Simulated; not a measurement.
Values are calculated unless marked as measured or tabulated.
Exchange energies: the exact (Fock) value of the Kohn-Sham orbitals and density-functional approximations, in hartree. Species: Ba+ [Xe] 6s1; In2+ [Kr] 4d10 5s1. Code: a radial shooting solver on a logarithmic mesh with Libxc functionals. Model: non-relativistic Kohn-Sham, exchange-only LDA, spin-polarised, spherical densities, point nucleus. Every spin shell is full or empty, so the densities are truly spherical. Functionals are evaluated on that one density, not self-consistently.

| functional | Ba+ | In2+ |
|---|---|---|
| exact | -188.823 | -153.215 |
| LDA | -180.06 | -145.72 |
| B88 | -188.87 | -153.27 |
| PBE | -188.03 | -152.57 |
| PBEsol | -184.71 | -149.73 |
| PW91 | -188.82 | -153.21 |
| OPTX | -191.34 | -155.10 |
| WC | -187.29 | -151.89 |
| SOGGA | -184.69 | -149.71 |
| B86b | -188.80 | -153.22 |
| TPSS | -188.20 | -152.80 |
| revTPSS | -187.06 | -151.83 |
| SCAN | -189.07 | -153.49 |
| MS2 | -187.66 | -152.33 |
| Tao-Mo | -187.26 | -151.99 |
| MVS | -188.90 | -153.33 |

Cost: of two timed runs behind this, the shorter took 0.15 s of wall time and the longer 0.16 s, on one thread (processor not recorded).
